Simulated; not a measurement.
Reactions of C$_{6}$H$_{17}$NSi (`CC(C)N([SiH3])C(C)C`).

Computed with an electronic-structure code on PBE0-D4/def2-TZVP structures; ΔE is electronic, products minus reactants. CBS: MP2 limit from def2 TZ/QZ plus the TZ coupled-cluster correction, frozen cores. This one scheme is used for every species, atoms too. For atomizations the MP2-based limit and the directly extrapolated one differ by several kJ/mol either way, and by 10 to 25 for some Ge, Se and Sn compounds, so smaller differences from it don't rank the levels. DFT in def2-TZVPP. Open shells (•) are unrestricted, without spin–orbit coupling. Spin–orbit coupling would lower the free atoms: a little for C, Si. Elements past krypton have def2 core potentials. Bonds to Ge, In, Ti are less sure, by a few kJ/mol each and by 10 to 20 or more in all where they break to atoms, as the def2 sets lack core-valence functions. Scalar relativity is left out up to krypton. Each species was taken in one conformer, which may not be the lowest.

```tsv
reaction	CCSD(T)/CBS(def2) (kcal/mol)
`CC(C)N([SiH3])C(C)C` + `[NH2][Ti]([Cl])([Cl])[Cl]` → `CC(C)[NH][Ti]([Cl])([Cl])[Cl]` + `CC(C)N[SiH3]`	-6.5
`CC(C)N([SiH3])C(C)C` + `C[SiH2]BO` → `C[SiH2]BO[SiH3]` + `CC(C)NC(C)C`	-10.9
`CC(C)N([SiH3])C(C)C` + `CC(=N)F` → `C/C(F)=N/[SiH3]` + `CC(C)NC(C)C`	-3.8
`CC(C)N([SiH3])C(C)C` + `O[SiH2][SiH2]O` → `O[SiH2][SiH](O)[SiH3]` + `CC(C)NC(C)C`	7.9
`CC(C)N([SiH3])C(C)C` → 6 C• + 17 H• + N• + Si•	2274.1
`CC(C)N([SiH3])C(C)C` + `[CH3][InH][SH]` → `[CH3][InH][S][SiH3]` + `CC(C)NC(C)C`	?
`CC(C)N([SiH3])C(C)C` + `C=CS` → `C=CS[SiH3]` + `CC(C)NC(C)C`	-5.2
`CC(C)N([SiH3])C(C)C` + `CC(C)(C)C(=O)CC=O` → `CC(C)C(=O)CC(=O)C(C)(C)C` + `CC(C)N[SiH3]`	-14.6
`CC(C)N([SiH3])C(C)C` + `[OH][GeH2][SH]` → `[SiH3][O][GeH2][SH]` + `CC(C)NC(C)C`	?
`CC(C)N([SiH3])C(C)C` + `[NH2][Al]([F])[F]` → `CC(C)[NH][Al]([F])[F]` + `CC(C)N[SiH3]`	?
```

Q: Fill in the missing values. (An estimate is asked.)

A: the program gave: `CC(C)N([SiH3])C(C)C` + `[CH3][InH][SH]` → `[CH3][InH][S][SiH3]` + `CC(C)NC(C)C`: -7.5 kcal/mol; `CC(C)N([SiH3])C(C)C` + `[OH][GeH2][SH]` → `[SiH3][O][GeH2][SH]` + `CC(C)NC(C)C`: -16.1 kcal/mol; `CC(C)N([SiH3])C(C)C` + `[NH2][Al]([F])[F]` → `CC(C)[NH][Al]([F])[F]` + `CC(C)N[SiH3]`: +0.7 kcal/mol.

Largest T1 diagnostic: 0.025, for `[NH2][Ti]([Cl])([Cl])[Cl]`.

Wall-clock times of runs on species here (6 to 30 atoms): PBE0-D4/def2-TZVPP single point (21 runs), 0.75 to 12 s each on 2 to 11 threads, plus one NVIDIA H100 GPU for 6 of the runs; PBE0-D4/def2-TZVP relaxation (21 runs), 4.5 s to 2.3 min each on 2 to 11 threads, plus one NVIDIA H100 GPU for 6 of the runs; CCSD(T)/def2-TZVPP single point (21 runs), 6 s to 10 min each on 2 to 11 threads, plus one NVIDIA H100 GPU for 6 of the runs; PBE0-D4/def2-TZVP vibrational analysis (13 runs), 20 s to 5.1 min each on 2 to 5 threads, plus one NVIDIA H100 GPU for one of the runs. They ran on various AMD EPYC, Arm Neoverse and Intel Xeon processors (where recorded). Some hosts and some GPUs were shared, so the times are rough. The program was a development build.
